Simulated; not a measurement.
C6H13CuN2⁻, that is Cu(amdMe)(C2H4) with one electron more. The state is a doublet with charge -1. Geometry PBE-D4/def2-SVP, that of the neutral singlet; atoms count from 1.

```xyz
22

Cu   -0.719    0.295   -1.085
N     0.097    0.990    0.611
C     0.311    2.148    1.432
C     0.565   -0.233    0.890
C     1.383   -0.587    2.107
N     0.217   -1.134   -0.038
C     0.607   -2.514    0.019
H    -0.091    2.044    2.470
H    -0.207    3.018    0.981
H     1.387    2.437    1.531
H     0.829   -1.304    2.750
H     1.637    0.300    2.715
H     2.325   -1.092    1.808
H     0.130   -3.070   -0.813
H     0.301   -3.027    0.965
H     1.710   -2.673   -0.083
C    -1.653    0.038   -2.827
C    -1.729    1.381   -2.415
H    -0.912   -0.283   -3.579
H    -2.501   -0.651   -2.673
H    -2.639    1.775   -1.930
H    -1.050    2.143   -2.835
```

The highest occupied level of the charge -1 doublet lies above zero (up to 2.89 eV). By energy differences it is unbound by 1.15 eV (vertical, against the charge 0 singlet, at PBE0-D4/def2-TZVP) and held by the finite basis.

Problem. Estimate the Mulliken populations from the PBE0/def2-TZVP orbitals of the program.

Solution. 
```csv
atom,charge (e),spin (α − β),d electrons
Cu1,0.07,0.11,9.75
N2,-0.21,0.00,–
C3,-0.34,0.01,–
C4,0.30,0.01,–
C5,-0.40,-0.01,–
N6,-0.21,0.00,–
C7,-0.32,0.01,–
H8,0.07,0.00,–
H9,0.11,0.02,–
H10,0.07,0.00,–
H11,0.11,0.01,–
H12,0.12,0.00,–
H13,0.11,0.01,–
H14,0.12,0.01,–
H15,0.06,0.01,–
H16,0.06,0.01,–
C17,-0.47,0.46,–
C18,-0.46,0.44,–
H19,0.05,-0.02,–
H20,0.05,-0.02,–
H21,0.05,-0.02,–
H22,0.05,-0.02,–
```
Mulliken values depend strongly on the basis.

Problem. Where does the spin sit?

Solution. Summed by element: Cu 0.11, N 0.01, C 0.92, H -0.03, of 1 unpaired in all. Largest on single atoms: C17 0.46, C18 0.44, Cu1 0.11.

Problem. And the Mayer bond orders between heavy atoms (over 0.3)?

Solution. Cu1–N2 0.47 (2.01 Å); Cu1–N6 0.50 (2.00 Å); Cu1–C17 0.45 (1.99 Å); Cu1–C18 0.52 (1.99 Å); N2–C3 0.99 (1.44 Å); N2–C4 1.44 (1.34 Å); C4–C5 0.94 (1.51 Å); C4–N6 1.41 (1.34 Å); N6–C7 0.99 (1.43 Å); C17–C18 1.11 (1.41 Å).
